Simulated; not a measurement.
Bk IV, configuration [Rn] 5f8.

All-electron calculation, Dirac Kohn-Sham, PBE, spin-unpolarised, spherical densities, point nucleus; open shells fill j = l - 1/2 first. Program: a radial shooting solver on a logarithmic mesh with Libxc functionals.

Energy parts (eV):
| part | energy |
|---|---|
| total | -876960.03 |
| kinetic | 1112245.32 |
| electron-nucleus | -2296626.05 |
| Hartree | 321798.21 |
| exchange-correlation | -14377.51 |

Orbitals (lengths in bohr, moments of r in powers of bohr):
| orbital | occ. | eigenvalue (eV) | <r^2> | <r> | small-component weight |
|---|---|---|---|---|---|
| 1s1/2 | 2 | -132038.3 | 0.0002239 | 0.01257 | 1.45e-01 |
| 2s1/2 | 2 | -25188.17 | 0.003270 | 0.05193 | 3.45e-02 |
| 2p1/2 | 2 | -24317.57 | 0.002228 | 0.04175 | 3.46e-02 |
| 2p3/2 | 4 | -19315.04 | 0.003388 | 0.05271 | 2.86e-02 |
| 3s1/2 | 2 | -6484.792 | 0.02122 | 0.1356 | 1.19e-02 |
| 3p1/2 | 2 | -6091.307 | 0.01897 | 0.1270 | 1.19e-02 |
| 3p3/2 | 4 | -4922.456 | 0.02503 | 0.1467 | 1.01e-02 |
| 3d3/2 | 4 | -4317.314 | 0.01865 | 0.1261 | 9.99e-03 |
| 3d5/2 | 6 | -4088.013 | 0.02024 | 0.1317 | 9.56e-03 |
| 4s1/2 | 2 | -1722.930 | 0.09730 | 0.2933 | 4.42e-03 |
| 4p1/2 | 2 | -1543.329 | 0.09648 | 0.2909 | 4.31e-03 |
| 4p3/2 | 4 | -1230.490 | 0.1228 | 0.3288 | 3.62e-03 |
| 4d3/2 | 4 | -950.2515 | 0.1205 | 0.3234 | 3.41e-03 |
| 4d5/2 | 6 | -893.9188 | 0.1286 | 0.3344 | 3.25e-03 |
| 4f5/2 | 6 | -524.8405 | 0.1186 | 0.3190 | 2.91e-03 |
| 4f7/2 | 8 | -509.5146 | 0.1224 | 0.3243 | 2.84e-03 |
| 5s1/2 | 2 | -412.5339 | 0.4044 | 0.6013 | 1.49e-03 |
| 5p1/2 | 2 | -340.1868 | 0.4344 | 0.6218 | 1.39e-03 |
| 5p3/2 | 4 | -261.5090 | 0.5531 | 0.7019 | 1.14e-03 |
| 5d3/2 | 4 | -156.4925 | 0.6789 | 0.7732 | 9.33e-04 |
| 5d5/2 | 6 | -144.7767 | 0.7284 | 0.8008 | 8.78e-04 |
| 5f5/2 | 6 | -32.1231 | 1.603 | 1.151 | 4.55e-04 |
| 5f7/2 | 2 | -30.5568 | 1.699 | 1.184 | 4.34e-04 |
| 6s1/2 | 2 | -81.8042 | 1.934 | 1.316 | 3.68e-04 |
| 6p1/2 | 2 | -60.2590 | 2.387 | 1.459 | 2.97e-04 |
| 6p3/2 | 4 | -47.2828 | 3.214 | 1.693 | 2.20e-04 |

The highest occupied level is 5f7/2 at -30.557 eV. Summed over all electrons, <r^2> = 49.71 bohr^2, which gives a Langevin (diamagnetic) susceptibility term of -39.4 x 10^-6 cm^3/mol. For comparison, the ionisation energy in NIST's Atomic Spectra Database is 36.0 eV (semi-empirical). In exact Kohn-Sham theory the highest level is minus the ionisation energy, but local and semilocal functionals leave it too shallow, through self-interaction and a potential that decays too fast; potentials with the right tail come closer. The density falls to 0.001 e/bohr^3 at r = 3.42 bohr.

Beside tabulated values, note that spin-unpolarised runs miss the spin-polarisation part of the exchange energy of open shells.

The run behind this took 0.24 s of wall time on one thread (processor not recorded).
